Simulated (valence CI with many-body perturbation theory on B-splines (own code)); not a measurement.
Cf16+: calculated level list

Calculated by valence CI with perturbative core correlation (CI+MBPT): four valence electrons over a frozen Dirac-Fock core [Xe] 4f14 5d10, radial functions for each j: 8 s, 8 p, 9 d, 9 f, 6 g, 3 h, 2 i, with the one-electron correlation potential Σ1, the two-electron term Σ2, the three-electron term Σ3, Breit, model QED; selected CI, second order for the rest, scaled by the run's own slope (own B-spline code, finite nucleus).

No measured spectrum was set against this ion. As an estimate, terms of the open shell hold to a few per cent of their energy, and close levels can change places; configurations with another count of f electrons can be misplaced by thousands of cm⁻¹. Core correlation moves these levels by up to 22000 cm⁻¹, and in measured spectra 5 to 20 % of such shifts remained as error; rates that hang on mixing are uncertain with them.

Levels 1 to 45 of 75, with energies above the lowest level, (5f5/2 6s^2 6p1/2) J=3. "Leading %" is the weight of the configuration and term that name the level; weights of strongly mixed levels are sums over their largest components and can fall short. In the jj column 3d3/2^4 stands for four electrons in 3d with j = 3/2. Lifetimes count E1, E2, E3, M1 and M2 decay at the calculated energies, and are blank where another channel may lead or the interval is too uncertain; long ones can be off by a factor of two.

```
No.  Configuration  Term  J  E (eV)  Leading %      g  Second component  Lifetime                   Leading jj
  1        5f6s²6p    ³G  3   0.000         71  0.828   20 % 5f6s²6p ¹F                5f5/2 6s^2 6p1/2 (99 %)
  2        5f6s²6p    ³F  2   0.591         36  0.843   21 % 5f6s²6p ¹D    11.8 s      5f5/2 6s^2 6p1/2 (72 %)
  3         5f²6s²    ³H  4   0.877         77  0.850    16 % 5f²6s² ¹G    6.90 s          5f5/2^2 6s^2 (95 %)
  4         6s²6p²    ³P  0   0.930         63           26 % 6s²6p² ¹S                    6s^2 6p1/2^2 (89 %)
  5         5f²6s²    ³F  2   2.672         64  0.757   12 % 5f6s²6p ³F    363 ms          5f5/2^2 6s^2 (64 %)
  6        5f6s²6p    ³G  4   2.795         24  1.048   17 % 5f6s²6p ¹G   10.1 ms      5f7/2 6s^2 6p1/2 (56 %)
  7        5f6s²6p    ³D  3   2.887         42  1.173   26 % 5f6s²6p ³F   11.9 ms      5f7/2 6s^2 6p1/2 (82 %)
  8         5f²6s²    ³H  5   3.249         99  1.032                     6.87 ms      5f5/2 5f7/2 6s^2 (99 %)
  9         5f²6s²    ³F  3   4.226         82  1.098    8 % 5f6s²6p ³D   13.7 ms      5f5/2 5f7/2 6s^2 (82 %)
 10         5f²6s²    ³F  4   4.808         36  1.117    22 % 5f²6s² ¹G   3.57 ms      5f5/2 5f7/2 6s^2 (56 %)
 11         5f²6s²    ³H  6   4.983         82  1.137    17 % 5f²6s² ¹I   19.6 ms      5f5/2 5f7/2 6s^2 (52 %)
 12         5f²6s²    ¹D  2   5.849         43  1.160    41 % 5f²6s² ³P   6.01 ms      5f5/2 5f7/2 6s^2 (84 %)
 13         5f²6s²    ³P  0   5.873         83            7 % 5f²6s² ¹S    384 ms          5f5/2^2 6s^2 (75 %)
 14         5f²6s²    ³F  4   6.609         50  1.121    44 % 5f²6s² ¹G   2.97 ms          5f7/2^2 6s^2 (96 %)
 15         5f²6s²    ³P  1   6.683         99  1.500                     6.55 ms      5f5/2 5f7/2 6s^2 (99 %)
 16         5f²6s²    ¹I  6   7.296         82  1.027    17 % 5f²6s² ³H   6.10 ms          5f7/2^2 6s^2 (52 %)
 17         5f²6s²    ³P  2   8.662         56  1.271    39 % 5f²6s² ¹D   3.68 ms          5f7/2^2 6s^2 (93 %)
 18         5f²6s²    ¹S  0  13.095         86           10 % 5f²6s² ³P   1.16 ms          5f7/2^2 6s^2 (83 %)
 19        5f²6s6p   ⁵I°  4  26.104         59  0.701  21 % 5f²6s6p ³H°   2.48 ns      5f5/2^2 6s 6p1/2 (92 %)
 20        5f6s²6p    ³F  3  26.153         42  0.976   30 % 5f6s²6p ¹F   9.10 μs      5f5/2 6s^2 6p3/2 (98 %)
 21        5f6s²6p    ³F  2  26.616         35  0.963    21 % 6s²6p² ¹D   11.1 μs      5f5/2 6s^2 6p3/2 (65 %)
 22         6s²6p²    ³P  1  26.684         98  1.494                     8.77 μs      6s^2 6p1/2 6p3/2 (98 %)
 23        5f²6s6p   ⁵G°  2  27.102         42  0.573  19 % 5f²6s6p ³F°   1.20 ns      5f5/2^2 6s 6p1/2 (70 %)
 24        5f6s²6p    ³G  4  27.429         55  1.095   27 % 5f6s²6p ³F   8.76 μs      5f5/2 6s^2 6p3/2 (83 %)
 25        5f²6s6p   ⁵I°  5  27.927         48  0.950  11 % 5f²6s6p ⁵H°    673 ps      5f5/2^2 6s 6p1/2 (62 %)
 26        5f6s²6p    ³D  1  28.031         98  0.503                     8.29 μs      5f5/2 6s^2 6p3/2 (98 %)
 27         6s²6p²    ¹D  2  28.158         34  1.126   34 % 5f6s²6p ³D   16.7 μs      6s^2 6p1/2 6p3/2 (55 %)
 28          5f³6s   ⁵I°  4  28.284         73  0.677    16 % 5f³6s ³H°   43.1 ns            5f5/2^3 6s (77 %)
 29        5f²6s6p   ⁵G°  3  28.497         24  1.032   9 % 5f6s6p² ³F°    376 ps      5f5/2 6s 6p1/2^2 (39 %)
 30        5f6s6p²   ⁵G°  2  28.727         14  0.924  13 % 5f²6s6p ⁵F°    487 ps      5f5/2 6s 6p1/2^2 (35 %)
 31        5f²6s6p   ⁵F°  1  28.923         27  0.382  23 % 5f²6s6p ³D°    631 ps      5f5/2^2 6s 6p1/2 (55 %)
 32        5f²6s6p   ⁵H°  3  29.018         45  0.677  37 % 5f²6s6p ³G°    424 ps      5f5/2^2 6s 6p1/2 (89 %)
 33          5f³6s   ⁵I°  5  29.202         62  0.946    13 % 5f³6s ³H°   6.91 ns            5f5/2^3 6s (57 %)
 34        5f6s²6p    ³D  3  29.282         46  1.168   33 % 5f6s²6p ¹F   8.81 μs      5f7/2 6s^2 6p3/2 (98 %)
 35        5f²6s6p   ⁵G°  3  29.320         26  1.102  20 % 5f²6s6p ⁵F°    847 ps  5f5/2 5f7/2 6s 6p1/2 (69 %)
 36        5f²6s6p   ³G°  4  29.361         25  0.992  23 % 5f²6s6p ⁵H°    422 ps      5f5/2^2 6s 6p1/2 (77 %)
 37        5f6s²6p    ³G  5  29.487         99  1.199                     9.10 μs      5f7/2 6s^2 6p3/2 (99 %)
 38        5f²6s6p   ³G°  5  29.541         20  1.085  17 % 5f²6s6p ⁵H°    962 ps  5f5/2 5f7/2 6s 6p1/2 (71 %)
 39        5f²6s6p   ³G°  4  29.556         19  1.115  14 % 5f²6s6p ⁵F°   2.11 ns  5f5/2 5f7/2 6s 6p1/2 (82 %)
 40        5f²6s6p   ⁵G°  2  29.581         23  0.841  11 % 5f6s6p² ⁵G°    460 ps      5f5/2^2 6s 6p1/2 (40 %)
 41        5f6s²6p    ¹G  4  29.701         54  1.112   45 % 5f6s²6p ³F   8.45 μs      5f7/2 6s^2 6p3/2 (82 %)
 42        5f²6s6p   ⁵I°  6  30.176         29  1.092    27 % 5f³6s ⁵I°   1.03 ns  5f5/2 5f7/2 6s 6p1/2 (57 %)
 43          5f³6s   ⁵I°  6  30.651         50  1.116  13 % 5f²6s6p ⁵H°   5.05 ns      5f5/2^2 5f7/2 6s (51 %)
 44          5f³6s   ⁵S°  2  30.684         20  1.454  11 % 5f²6s6p ⁵F°   1.21 ns  5f5/2 5f7/2 6s 6p1/2 (55 %)
 45        5f²6s6p   ⁵D°  3  30.839         14  1.162  10 % 5f²6s6p ³F°    386 ps      5f5/2^2 6s 6p1/2 (42 %)
```

Where two levels of one J and parity lie close, their mixing, g and order are uncertain.

The ionisation energy to 5f6s² ²F°5/2 of the next ion comes out as 301.12 eV (NIST: 310 ± 15 eV (theoretical)). All 75 levels together are meant to be complete up to 33.533 eV.

The run behind this took 7.5 min (wall time) on one thread of Intel Xeon at 2.3 GHz. The host was shared, so the time is rough.
